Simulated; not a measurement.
All-electron atom: Lr2+ in [Rn] 5f14 7s1 (the NIST ground configuration).

Calculated with a radial shooting solver on a logarithmic mesh with Libxc functionals: Dirac Kohn-Sham, LDA (Slater exchange, Perdew-Wang correlation), spin-unpolarised, spherical densities, point nucleus.

Energy parts (eV):
| part | energy |
|---|---|
| total | -1027675.14 |
| kinetic | 1366150.95 |
| electron-nucleus | -2752901.82 |
| Hartree | 374761.56 |
| exchange-correlation | -15685.83 |

Orbitals (lengths in bohr, moments of r in powers of bohr):
| orbital | occ. | eigenvalue (eV) | <r^4> | <r> |
|---|---|---|---|---|
| 1s1/2 | 2 | -153753.4 | 1.036e-07 | 0.01139 |
| 2s1/2 | 2 | -30049.41 | 0.00001319 | 0.04692 |
| 2p1/2 | 2 | -29059.36 | 7.267e-06 | 0.03732 |
| 2p3/2 | 4 | -22220.30 | 0.00001721 | 0.04919 |
| 3s1/2 | 2 | -7856.471 | 0.0004706 | 0.1231 |
| 3p1/2 | 2 | -7410.606 | 0.0003909 | 0.1149 |
| 3p3/2 | 4 | -5788.520 | 0.0007296 | 0.1361 |
| 3d3/2 | 4 | -5122.938 | 0.0004478 | 0.1165 |
| 3d5/2 | 6 | -4819.594 | 0.0005297 | 0.1226 |
| 4s1/2 | 2 | -2138.132 | 0.009076 | 0.2652 |
| 4p1/2 | 2 | -1931.811 | 0.008994 | 0.2620 |
| 4p3/2 | 4 | -1485.383 | 0.01557 | 0.3021 |
| 4d3/2 | 4 | -1170.611 | 0.01531 | 0.2949 |
| 4d5/2 | 6 | -1093.059 | 0.01762 | 0.3061 |
| 4f5/2 | 6 | -677.8707 | 0.01577 | 0.2874 |
| 4f7/2 | 8 | -655.9452 | 0.01685 | 0.2927 |
| 5s1/2 | 2 | -513.3965 | 0.1430 | 0.5347 |
| 5p1/2 | 2 | -426.9644 | 0.1634 | 0.5493 |
| 5p3/2 | 4 | -307.6125 | 0.2884 | 0.6330 |
| 5d3/2 | 4 | -184.0692 | 0.4304 | 0.6867 |
| 5d5/2 | 6 | -166.6717 | 0.5071 | 0.7149 |
| 6s1/2 | 2 | -87.4205 | 3.405 | 1.172 |
| 6p1/2 | 2 | -61.1646 | 5.368 | 1.298 |
| 6p3/2 | 4 | -42.4501 | 11.82 | 1.575 |
| 5f5/2 | 6 | -29.6277 | 2.737 | 0.9736 |
| 5f7/2 | 8 | -26.9614 | 3.250 | 1.008 |
| 7s1/2 | 1 | -18.6337 | 138.0 | 2.963 |

The highest occupied level is 7s1/2 at -18.634 eV. For comparison, the ionisation energy in NIST's Atomic Spectra Database is 21.80 eV (theoretical). In exact Kohn-Sham theory the highest level is minus the ionisation energy, but local and semilocal functionals leave it too shallow, through self-interaction and a potential that decays too fast; potentials with the right tail come closer. Summed over all electrons, <r^2> = 56.87 bohr^2, which gives a Langevin (diamagnetic) susceptibility term of -45 x 10^-6 cm^3/mol. The density falls to 0.001 e/bohr^3 at r = 4.02 bohr.

Beside tabulated values, note that spin-unpolarised runs miss the spin-polarisation part of the exchange energy of open shells.

The run behind this took 0.17 s of wall time on one thread (processor not recorded).
